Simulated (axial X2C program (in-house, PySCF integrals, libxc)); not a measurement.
Spin–orbit effects down a group: molecules with Ca, MP2

Calculated with an axial X2C code built on PySCF integrals, spin-free (one-electron X2C) or two-component (2c: spin–orbit coupling with atomic mean-field Coulomb and Gaunt terms, which also bring small scalar terms), in Dyall basis sets with cores contracted in-house; open shells are unrestricted.

Basis sets: At dyall-cv3z, Br dyall-cv3z, Ca dyall-cv3z, F dyall-av3z, I dyall-cv3z. Frozen shells (counts by l): CaF Ca 3s2p, F 1s, 9 electrons correlated; CaBr Br 3s2p1d, Ca 3s2p, 9 electrons correlated; CaI I 4s3p2d, Ca 3s2p, 9 electrons correlated; CaAt At 5s4p3d1f, Ca 3s2p, 9 electrons correlated. Where the outer core of a metal is frozen, bonds come out longer and ionisation energies lower.

```
molecule   spin-free state  Re (Å)  ωe (cm⁻¹)  De (eV)  2c state  Re 2c (Å)  ωe 2c (cm⁻¹)  De 2c (eV)
     CaF  M_S = 1/2, Λ = 0   2.003      553.0     5.92   Ω = 1/2      2.003         553.0        5.91
    CaBr  M_S = 1/2, Λ = 0   2.658      274.7     3.82   Ω = 1/2      2.659         274.5        3.68
     CaI  M_S = 1/2, Λ = 0   2.901      230.2     3.20   Ω = 1/2      2.903         229.3        2.92
    CaAt  M_S = 1/2, Λ = 0   2.989      208.9     2.86   Ω = 1/2      3.005         202.5        2.09
```

Each entry is the lowest single determinant of a limited PBE0 search at one distance. De goes to single-determinant-based atoms at the same level (for ions the charge split of lowest energy) and is withheld (n/a) where an atom does not fit its ground term or J level. Main or longest-lived isotopes.

Timing: 8 timed runs behind this (inputs of 2 atoms) needed 3.6 to 19 s of wall time each (median 7.4 s), on one thread of various Arm Neoverse and Intel Xeon processors. The hosts were shared with other jobs, which can slow a run.
